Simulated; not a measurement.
`C[O][Ga]([OH])[CH2][SiH3]` and `C[O][GaH][OH]` differ in one atom or group.

PBE0-D4/def2-TZVP geometries, multiplicity 1. Each molecule was computed in one conformer, which needn't be the lowest.

Scalar relativity is left out up to krypton.

```csv
property,`C[O][Ga]([OH])[CH2][SiH3]`
HOMO energy (PBE0/def2-TZVPP) / eV,-7.86
LUMO energy (PBE/def2-TZVPP) / eV,-1.26
HOMO energy (PBE/def2-TZVPP) / eV,-6.31
HOMO–LUMO gap (ωB97M-V/def2-TZVPP) / eV,11.55
HOMO–LUMO gap (PBE0/def2-TZVPP) / eV,7.48
LUMO energy (PBE0/def2-TZVPP) / eV,-0.38
```

Task: Give the same properties after the change, and the shifts. (Estimate.)

Result: The calculation gave: 
```
                               property  `C[O][GaH][OH]`  shift
     HOMO energy (PBE0/def2-TZVPP) / eV            -7.78   0.08
      LUMO energy (PBE/def2-TZVPP) / eV            -1.30  -0.04
      HOMO energy (PBE/def2-TZVPP) / eV            -6.27   0.04
HOMO–LUMO gap (ωB97M-V/def2-TZVPP) / eV            11.31  -0.24
   HOMO–LUMO gap (PBE0/def2-TZVPP) / eV             7.24  -0.24
     LUMO energy (PBE0/def2-TZVPP) / eV            -0.53  -0.15
```

With PBE0 the HOMO rises by 0.08 eV and the LUMO falls by 0.15 eV, so the gap narrows by about 0.23 eV. PBE moves the HOMO by 0.04 eV and ωB97M-V by 0.11 eV.

Positive LUMOs are unbound, so they and the gaps depend on the basis.

Wall times of runs on species here (9 to 15 atoms): PBE0-D4/def2-TZVPP single point (2 runs), 2.7 to 3 s each on 2 threads, plus one NVIDIA H100 GPU for one of the runs; PBE0-D4/def2-TZVP vibrational analysis (2 runs), 2.2 to 2.4 min each on one NVIDIA H100 GPU, with 2 threads. The processor was AMD EPYC 7R13. The hosts and some GPUs were shared with other jobs. The program was a development build.
